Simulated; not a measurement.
Reactions of C$_{3}$H$_{4}$BF (`BC1(F)C=C1`).

Isolated molecules relaxed with PBE0-D4/def2-TZVP; ΔE leaves out vibrations. CCSD(T)/CBS adds triple-zeta CCSD(T) − MP2 to the extrapolated MP2 energy (def2 sets, frozen cores). This one scheme is used for every species, atoms too. DFT in def2-TZVPP. Open shells (•) are unrestricted, without spin–orbit coupling. Spin–orbit coupling would lower the free atoms: a little for B, C, F. Bonds to Br, Ga are less sure, by a few kJ/mol each and by 10 to 20 or more in all where they break to atoms, as the def2 sets lack core-valence functions. Scalar relativity is left out up to krypton. One conformer a species, not always the lowest.

```csv
reaction,ωB97M-V (kcal/mol)
`BC1(F)C=C1` + `N=C(F)S` → `B/N=C(/F)S` + `FC1C=C1`,-23.4
`BC1(F)C=C1` → `C#CB(C)F`,-82.3
`BC1(F)C=C1` + `BN` → `BNB` + `FC1C=C1`,-20.3
`BC1(F)C=C1` + `O[SiH2]F` → `BO[SiH2]F` + `FC1C=C1`,-27.7
`BC1(F)C=C1` + `[AlH3]` → `[BH2][AlH2]` + `FC1C=C1`,12.1
`BC1(F)C=C1` + `CCN` → `BNCC` + `FC1C=C1`,-33.9
`BC1(F)C=C1` + `[SiH3][GaH][SH]` → `B[S][GaH][SiH3]` + `FC1C=C1`,-15.5
`BC1(F)C=C1` + H₂ → `FC1C=C1` + BH₃,1.0
`BC1(F)C=C1` → B• + 3 C• + F• + 4 H•,875.9
`BC1(F)C=C1` + HBr → `FC1(Br)C=C1` + BH₃,18.4
```

Give the CCSD(T)/CBS values in the same order. (Estimate.)

The program gave: -22.6, -85.4, -20.6, -27.8, 10.8, -33.8, -16.1, 0.7, 866.5, 18.2 kcal/mol.

Largest T1 diagnostic: 0.015, for `B/N=C(/F)S`.

Wall-clock times of runs on species here (2 to 12 atoms): PBE0-D4/def2-TZVPP single point (19 runs), 0.05 to 6 s each on 2 to 4 threads; PBE0-D4/def2-TZVP vibrational analysis (19 runs), 0.15 s to 3.5 min each on 2 to 4 threads, plus one NVIDIA H100 GPU for one of the runs. They ran on various AMD EPYC, Arm Neoverse and Intel Xeon processors (where recorded). Some hosts and some GPUs were shared, so the times are rough. The program was a development build.
